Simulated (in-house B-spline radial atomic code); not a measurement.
# Binding energies in Db V (Db4+)

NIST's tabulated ground configuration is [Rn] 5f14 6d1; each binding energy is the energy of the ion with one electron taken from that subshell, relaxed, less that of the parent. Method: Dirac-Hartree-Fock, average of configuration, Fermi nucleus of rms radius 5.95995 fm. Calculated with an all-electron radial atomic-structure program (B-spline basis). Energies include first-order Breit, QED and recoil terms.

| subshell | X-ray name | binding energy (eV) | -ε (eV) | relaxation (eV) |
| --- | --- | --- | --- | --- |
| 1s | K | 160773 | 162079.2 | 120.2 |
| 2s | L1 | 31933.5 | 32184.0 | 71.9 |
| 2p1/2 | L2 | 30915 | 31177.7 | 79.0 |
| 2p3/2 | L3 | 23439.3 | 23600.0 | 69.4 |
| 3s | M1 | 8504.4 | 8585.6 | 41.9 |
| 3p1/2 | M2 | 8035.7 | 8119.3 | 44.0 |
| 3p3/2 | M3 | 6242.1 | 6299.9 | 38.7 |
| 4s | N1 | 2403.9 | 2435.3 | 21.1 |
| 4p1/2 | N2 | 2182.7 | 2214.2 | 21.5 |
| 4p3/2 | N3 | 1681.4 | 1704.3 | 18.7 |
| 4f5/2 | N6 | 798.9 | 818.9 | 19.9 |
| 4f7/2 | N7 | 775 | 794.1 | 19.5 |
| 5s | O1 | 621.5 | 633.3 | 9.2 |
| 5p1/2 | O2 | 526 | 537.3 | 8.9 |
| 5p3/2 | O3 | 393.1 | 401.1 | 7.1 |
| 6s | P1 | 135 | 137.4 | 1.8 |
| 6p1/2 | P2 | 102 | 104.0 | 1.6 |
| 6p3/2 | P3 | 77.22 | 78.25 | 0.92 |
| 5f5/2 | - | 71.79 | 75.59 | 3.97 |
| 5f7/2 | - | 68.54 | 72.04 | 3.73 |
| 6d | - | 42.75 | 43.02 | 0.28 |

Relaxation = -ε minus the binding energy without Breit, QED and recoil terms.

Emission lines follow as differences of binding energies, with λ = 12398.42 eV·Å / E:

```json
{"line": "K-L3", "holes": "1s → 2p3/2", "energy (eV)": "137333.8", "wavelength (Å)": "0.090279"}
{"line": "K-L2", "holes": "1s → 2p1/2", "energy (eV)": "129858.1", "wavelength (Å)": "0.095477"}
{"line": "K-M3", "holes": "1s → 3p3/2", "energy (eV)": "154531.0", "wavelength (Å)": "0.080233"}
{"line": "L1-M3", "holes": "2s → 3p3/2", "energy (eV)": "25691.4", "wavelength (Å)": "0.48259"}
{"line": "L3-M1", "holes": "2p3/2 → 3s", "energy (eV)": "14934.9", "wavelength (Å)": "0.83016"}
```

Problem. What screening constant σ does Moseley's law, E = (3/4)·13.6057 eV·(Z - σ)², need for K-L3?

Solution. σ = -11.01.

Moseley's non-relativistic formula needs a falling, then negative, screening constant for heavy elements, because relativity binds the 1s electron more strongly than the formula allows.

Problem. What does it cost to remove two 5s electrons?

Solution. 1272.4 eV, which is 29.41 eV more than the two single binding energies together.

Problem. What does it cost to remove both a 2p1/2 and a 6s electron?

Solution. 31070 eV, which is 20.26 eV more than the two single binding energies together.

Problem. What does it cost to remove both a 5p1/2 and a 6p3/2 electron?

Solution. 620.11 eV, which is 16.85 eV more than the two single binding energies together.

Timing: 41 timed runs behind this needed 1.3 to 2.1 s of wall time each (median 1.5 s), on one thread (processor not recorded).
